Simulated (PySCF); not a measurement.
C4H8NOSi2 (doublet state).
Structure used (GFN2-xTB), in Å, numbered top down from 1:
```
atom  x, y, z in Å
O1     3.060   -1.044    3.482
C2     3.297   -0.825    2.317
C3     2.371   -0.916    1.243
C4     1.599   -1.014    0.313
Si5    0.350   -0.985   -1.063
N6    -0.662    0.407   -1.009
C7    -1.647    0.673    0.025
Si8   -3.140    1.494   -0.815
H9     4.309   -0.515    1.979
H10   -0.528   -2.145   -0.901
H11    1.056   -0.890   -2.339
H12   -0.316    1.258   -1.424
H13   -1.920   -0.278    0.481
H14   -1.225    1.297    0.822
H15   -2.840    2.838   -1.300
H16   -3.771    0.654   -1.822
```

The hyperfine couplings belong to this conformer and change with its torsions.

Identity: `O=CC#C[SiH2]NC[SiH2]` [radical].

Level of theory: UKS B3LYP, pcH-1 on C H N O Si, non-relativistic, mean-field spin-orbit, GIAO in PySCF 2.14.0. Geometry: GFN2-xTB, one conformer, isolated molecule. Couplings are sensitive to structure, and on GFN2-xTB geometries they can be far from those on DFT ones, by a factor of two or more for some ions and for spin on atoms past the first row. The SCF solution wasn't tested for stability.

Predict the first-order ENDOR lines of C7, C4, C3, N6, H15/H16, H12, H13/H14, Si8 and Si5 under fast tumbling at B = 1213.5 mT (Q band).

ν± = |νn ± a/2|, one line for each electron-spin manifold; νn = |g_N| × 7.62259 MHz/T × B.

```csv
nuclei,isotope,g_N,νn (MHz),a_iso (MHz),lower line (MHz),upper line (MHz)
C7,13C,1.4048,12.99,32.20,3.11,29.10
C4,13C,1.4048,12.99,3.30,11.34,14.65
C3,13C,1.4048,12.99,0.82,12.58,13.41
N6,14N,0.4038,3.73,28.63,10.58,18.05
H15/H16,1H,5.5857,51.67,17.70,42.82,60.52
H12,1H,5.5857,51.67,-2.47,50.43,52.90
H13/H14,1H,5.5857,51.67,-1.08,51.13,52.21
Si8,29Si,-1.1106,10.27,-346.30,162.88,183.42
Si5,29Si,-1.1106,10.27,-15.62,2.46,18.08
```

The rows for 13C and 29Si, of low natural abundance, apply to labelled samples.

Which pairs are centred on the nuclear Larmor frequency, and which on half the coupling?

Centred on νn, since |a| < 2νn: C4, C3, H15/H16, H12, H13/H14 and Si5. Centred on |a|/2 and split by 2νn: C7, N6 and Si8.

At what field would the lower line of H15/H16 fall to zero frequency?

Where νn = |a|/2, that is B = 8.85 MHz/(5.5857 × 7.62259 MHz/T) = 208 mT, as far as first order holds there.

Class means assume fast exchange of nuclei equivalent by connectivity; if that motion is slow, each nucleus keeps its own coupling. The 1H value of +17.7 MHz is a mean of couplings from 12.9 to 22.5 MHz in this one geometry, not an average over conformers.

The run took 2.2 min of wall time (with the writing of density and orbital grids) on one thread of an Arm Neoverse V2, shared host with 96 logical CPUs at a one-minute load of 56, and the process peaked at 0.97 GiB of memory.
